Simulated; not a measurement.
All-electron atom: the holmium ion Ho28+ in [Kr] 4d3 (the NIST ground configuration). Calculated with a radial shooting solver on a logarithmic mesh with Libxc functionals: Dirac Kohn-Sham, BP86, spin-unpolarised, spherical densities, finite nucleus; open shells are shared between the two j in proportion to 2j + 1; Fermi nuclear charge, rms radius 5.2022 fm.

Unscreened Slater integrals over Kohn-Sham orbitals (hartree). Large and small components are both included. Empty in this configuration: 4f5/2.

| integral | value |
|---|---|
| F0(4d5/2,4d5/2) | 1.7908 |
| F2(4d5/2,4d5/2) | 0.91657 |
| F4(4d5/2,4d5/2) | 0.62404 |
| F0(4d5/2,4d3/2) | 1.8015 |
| F2(4d5/2,4d3/2) | 0.92112 |
| G2(4d5/2,4d3/2) | 0.91815 |
| G4(4d5/2,4d3/2) | 0.62520 |
| F0(4d5/2,4p3/2) | 1.7915 |
| F2(4d5/2,4p3/2) | 0.92243 |
| G1(4d5/2,4p3/2) | 1.1478 |
| G3(4d5/2,4p3/2) | 0.73537 |
| F0(4d5/2,4p1/2) | 1.8294 |
| G3(4d5/2,4p1/2) | 0.75339 |
| F0(4d5/2,4f5/2) | 1.8250 |
| F2(4d5/2,4f5/2) | 0.91880 |
| F4(4d5/2,4f5/2) | 0.59999 |
| G1(4d5/2,4f5/2) | 0.96115 |
| G3(4d5/2,4f5/2) | 0.65960 |
| G5(4d5/2,4f5/2) | 0.48386 |
| F0(4d3/2,4d3/2) | 1.8126 |
| F2(4d3/2,4d3/2) | 0.92621 |
| F0(4d3/2,4p3/2) | 1.8021 |
| F2(4d3/2,4p3/2) | 0.92639 |
| G1(4d3/2,4p3/2) | 1.1453 |
| G3(4d3/2,4p3/2) | 0.73506 |
| F0(4d3/2,4p1/2) | 1.8411 |
| G1(4d3/2,4p1/2) | 1.1931 |
| F0(4d3/2,4f5/2) | 1.8370 |
| F2(4d3/2,4f5/2) | 0.92724 |
| G1(4d3/2,4f5/2) | 0.98311 |
| G3(4d3/2,4f5/2) | 0.67202 |
| F0(4p3/2,4p3/2) | 1.7966 |
| F2(4p3/2,4p3/2) | 0.94010 |
| F0(4p3/2,4p1/2) | 1.8340 |
| G2(4p3/2,4p1/2) | 0.94706 |
| F0(4p3/2,4f5/2) | 1.8282 |
| F2(4p3/2,4f5/2) | 0.93175 |
| G2(4p3/2,4f5/2) | 0.75174 |
| G4(4p3/2,4f5/2) | 0.54995 |
| F0(4p1/2,4p1/2) | 1.8752 |
| F0(4p1/2,4f5/2) | 1.8711 |
| G2(4p1/2,4f5/2) | 0.80570 |
| F0(4f5/2,4f5/2) | 1.8952 |
| F2(4f5/2,4f5/2) | 1.0135 |
| F4(4f5/2,4f5/2) | 0.66411 |

Timing: the run behind this took 0.17 s of wall time on one thread (processor not recorded).
